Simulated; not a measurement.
An input meant for [OsH6]4- (OsH₆⁴⁻) (charge -4, singlet).

```yaml
crystal:
  periodic: [false, false, false]
  atoms:
    - {symbol: Os, position_ang: [0.374933, 0.312603, -0.007671]}
    - {symbol: H, position_ang: [-0.608536, -0.085868, 1.170071]}
    - {symbol: H, position_ang: [-0.102951, -0.642762, -1.333202]}
    - {symbol: H, position_ang: [1.769156, -0.237248, -0.704596]}
    - {symbol: H, position_ang: [-1.115983, 0.437887, -0.608439]}
    - {symbol: H, position_ang: [-0.478271, 1.861173, 0.697207]}
    - {symbol: H, position_ang: [0.498390, -1.241967, 0.564180]}
basis:
  gaussian: {orbitals: def2-mTZVP}
total_charge: -4
hamiltonian: {xc: {name: B3LYP5}}
scf: {omitted_lower_state_checks: [starts]}
relax: {f_tol: 0.001, max_steps: 3}
```

```sh
$ dft run in.yaml --threads 4 --pin off --events-out ev --progress --plain --max-ram 3916MiB
```

Output, abridged:

```
Functional definition: B3LYP5
673 factors; integrals over basis functions are off by at most 1.2e-4 eV
mean field evaluation 1: about -2316.7088 eV, gradient 2.0e2 eV
mean field evaluation 2: about -2089.4262 eV, gradient 4.4e2 eV
mean field evaluation 4: about -2444.3545 eV, gradient 1.9e2 eV
mean field evaluation 8: about -2533.1158 eV, gradient 1.9e1 eV
mean field evaluation 16: about -2534.0381 eV, gradient 2.9e-2 eV
mean field -2534.03811979 eV, -93.1241832697 hartree, gradient 5.0e-5 eV, S^2 0.000000; 0 other end points of the search recorded, 0 dependent functions left out
reference -2534.03832074 eV, -93.1241906542 hartree; 13, 13 occupied and 41, 41 virtual orbitals, 673 factors
relax step   1: F+E_penalty+E_count = -2534.03811979 eV  Δ(F+E_penalty+E_count) = +0.000e0 eV  max|allowed force component| = 2.794e0 eV/Å  Δτ_max = 0.0000 Å  (37 SCF iters, accepted)
673 factors; integrals over basis functions are off by at most 1.2e-4 eV
mean field evaluation 32: about -2534.6981 eV, gradient 2.9e-3 eV
mean field -2534.69808900 eV, -93.1484366906 hartree, gradient 5.5e-5 eV, S^2 0.000000; 0 other end points of the search recorded, 0 dependent functions left out
reference -2534.69829899 eV, -93.1484444075 hartree; 13, 13 occupied and 41, 41 virtual orbitals, 673 factors
relax step   2: F+E_penalty+E_count = -2534.69808900 eV  Δ(F+E_penalty+E_count) = -6.600e-1 eV  max|allowed force component| = 1.083e0 eV/Å  Δτ_max = 0.1948 Å  (45 SCF iters, accepted)
673 factors; integrals over basis functions are off by at most 1.3e-4 eV
mean field -2535.02477359 eV, -93.1604421279 hartree, gradient 4.2e-5 eV, S^2 0.000000; 0 other end points of the search recorded, 0 dependent functions left out
reference -2535.02498285 eV, -93.1604498183 hartree; 13, 13 occupied and 41, 41 virtual orbitals, 673 factors
relax step   3: F+E_penalty+E_count = -2535.02477359 eV  Δ(F+E_penalty+E_count) = -3.267e-1 eV  max|allowed force component| = 8.177e-1 eV/Å  Δτ_max = 0.2000 Å  (36 SCF iters, accepted)
Error: geometry relaxation did not converge after 3 steps: max|allowed force component| = 8.18e-1 eV/Å (threshold 1.0e-3). Raise `relax.max_steps` over both its present limit and 3, loosen `relax.f_tol`, or start from a geometry closer to equilibrium. Where this run's directory can be resumed (`checkpoint.write`), a resume goes on for up to `relax.max_steps` more
```

**Question.** What is wrong with this run?

**Answer.** The relaxation is allowed too few steps for its threshold. The SCF steps converged, but the relaxation ran out of steps.

Timing: the run behind this (7 atoms in its input) lasted 1.9 s of wall time on 4 threads of Arm Neoverse V2. The host was shared with other jobs. The program was a development build.
